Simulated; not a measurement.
The numbers below are computed, except where a source is named.
Db XV, 91 electrons, occupied as [Xe] 4f14 5d9 5f11 6s2 6p1 (not the ground configuration). Code: a radial shooting solver on a logarithmic mesh with Libxc functionals. Model: scalar-relativistic Kohn-Sham, BLYP, spin-polarised, spherical densities, finite nucleus; open shells are filled with parallel spins first (spin-orbit coupling, left out, can overturn this in heavy ions); Fermi nuclear charge, rms radius 5.96 fm (estimated from 0.836 A^(1/3) + 0.57 fm).

X-ray form factor f0, the Fourier transform of the density (f0(0) = 91):

sin(theta)/lambda (1/angstrom),f0 (electrons)
0.05,90.596
0.1,89.408
0.15,87.504
0.2,84.991
0.25,81.998
0.3,78.668
0.4,71.541
0.5,64.529
0.6,58.201
0.8,48.234
1,41.259
1.25,34.969
1.5,29.995
2,22.124

The calculation behind this took 0.32 s of wall time on one thread (processor not recorded).
